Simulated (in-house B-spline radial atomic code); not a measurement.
Orbital energies and mean radii along the 83-electron series, configuration [Xe] 4f14 5d10 5f3 6s2. The effective charge is n√(-2ε), a non-relativistic measure. Computed with a B-spline radial code for spherical atoms: non-relativistic Hartree-Fock, average of the configuration, point nuclei.

For ions that NIST doesn't list, the configuration is carried over from the isoelectronic series.

This level leaves out relativity, spin-orbit splitting included, which matters for heavy ions.

```
  ion    Z  energy of 5p (Eh)  mean radius of 5p (bohr)  energy of 4d (Eh)  mean radius of 4d (bohr)  effective charge of 5p
Cf15+   98            -19.773                   0.69206            -47.137                   0.32699                  31.443
Es16+   99            -21.225                   0.67829            -49.682                   0.32204                  32.577
Fm17+  100            -22.722                   0.66508            -52.297                   0.31723                  33.706
Md18+  101            -24.263                   0.65238            -54.979                   0.31257                  34.831
No19+  102            -25.848                   0.64019            -57.728                   0.30803                   35.95
Lr20+  103                  ?                         ?                  ?                         ?                       ?
Rf21+  104            -29.147                   0.61716            -63.428                   0.29933                  38.175
Db22+  105            -30.861                   0.60628            -66.378                   0.29516                  39.282
Sg23+  106                  ?                         ?                  ?                         ?                       ?
Bh24+  107            -34.417                   0.58568            -72.476                   0.28715                  41.483
Hs25+  108            -36.258                   0.57592            -75.624                    0.2833                  42.578
Mt26+  109            -38.141                   0.56649            -78.837                   0.27955                   43.67
Ds27+  110            -40.067                   0.55738            -82.115                    0.2759                  44.759
Rg28+  111                  ?                         ?                  ?                         ?                       ?
Cn29+  112            -44.043                   0.54004            -88.868                   0.26888                  46.927
Fl31+  114            -48.187                   0.52379            -95.879                   0.26219                  49.085
Mc32+  115            -50.321                   0.51604            -99.482                   0.25897                   50.16
Lv33+  116            -52.496                   0.50852            -103.15                   0.25583                  51.233
Ts34+  117            -54.713                   0.50123            -106.88                   0.25276                  52.303
Og35+  118             -56.97                   0.49415            -110.68                   0.24977                  53.372
```

Task: Fill in the row of Lr20+.

Result: energy of 5p (Eh): -27.476; mean radius of 5p (bohr): 0.62845; energy of 4d (Eh): -60.545; mean radius of 4d (bohr): 0.30362; effective charge of 5p: 37.065.

Task: Fill in the row of Sg23+.

Result: energy of 5p (Eh): -32.618; mean radius of 5p (bohr): 0.5958; energy of 4d (Eh): -69.394; mean radius of 4d (bohr): 0.2911; effective charge of 5p: 40.384.

Task: Fill in the row of Rg28+.

Result: energy of 5p (Eh): -42.034; mean radius of 5p (bohr): 0.54857; energy of 4d (Eh): -85.459; mean radius of 4d (bohr): 0.27235; effective charge of 5p: 45.844.

Task: How does the screening of 5p change?

Result: Z less the effective charge goes from 66.56 at Z = 98 to 64.63 at Z = 118.

Timing: 20 timed runs behind this took 0.08 to 0.14 s of wall time each (median 0.13 s), on one thread (processor not recorded).
